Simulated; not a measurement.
# One elementary step

Start structure (CH₇FSSi, singlet), relaxed at PBE0-D4/def2-TZVP:

| atom | x (Å) | y (Å) | z (Å) |
| --- | --- | --- | --- |
| Si1 | -0.3981 | -0.3005 | -1.1049 |
| F2 | 0.9876 | 0.4828 | -1.3511 |
| H3 | -0.7245 | -0.9924 | -2.3778 |
| H4 | -1.4308 | 0.7276 | -0.8192 |
| C5 | -0.1995 | -1.4896 | 0.2985 |
| H6 | 1.4628 | 1.8718 | 0.5795 |
| S7 | 0.9078 | 2.1128 | 1.7781 |
| H8 | 0.0429 | -0.9544 | 1.2192 |
| H9 | -1.1317 | -2.0400 | 0.4554 |
| H10 | 0.5914 | -2.2143 | 0.0926 |
| H11 | -0.1079 | 2.7964 | 1.2297 |

The step: CH₅FSi ([CH3][SiH2][F]) + H₂S → CH₆SSi ([CH3][SiH2][SH]) + HF; bonds formed: Si1–S7, F2–H6; bonds broken: Si1–F2, H6–S7. Computed with an electronic-structure code (basis: def2-TZVPP and def2-QZVPP); correlated methods freeze the cores. Extrapolation: Hartree–Fock as exp(−7.88 √X), correlation as X^−2.97. Energies below are by CCSD(T) at an estimated basis limit (MP2 extrapolated from triple and quadruple zeta, plus CCSD(T) − MP2 in triple zeta).

What are the electronic barrier and the energy of the step, from the start structure to the end structure? (To be estimated.)

The calculation gives: Barrier 47.25 kcal/mol; step energy 14.87 kcal/mol (uphill); reverse barrier, their difference, 32.38 kcal/mol. Barrier and step energy count from the start structure, the reverse barrier from the end structure.

The saddle point: One imaginary mode of 778i cm⁻¹.
| pair | start (Å) | saddle (Å) | end (Å) |
| --- | --- | --- | --- |
| Si1–S7 | 3.98 | 2.45 | 2.17 |
| F2–H6 | 2.43 | 1.25 | 0.94 |
| Si1–F2 | 1.61 | 1.93 | 3.58 |
| H6–S7 | 1.34 | 1.52 | 2.18 |

Zero-point energy (harmonic, PBE0-D4): ZPE is 45.75 kcal/mol at the start and 44.94 kcal/mol at the saddle, so the barrier goes from 47.25 to 46.45 kcal/mol.

T1 diagnostic: at most 0.013.

Labels in which every atom is bracketed show which atoms are joined, not bond orders.

For scale, one of the runs: CCSD(T)/def2-TZVPP, 244 basis functions, launched by `dft run in.yaml --threads 4 --pin off --events-out ev --progress --plain --max-ram 9574MiB`. Hardware: 4 CPU threads of an Arm Neoverse V2, shared host. Wall time 81 s; peak host memory 4.7 GiB.
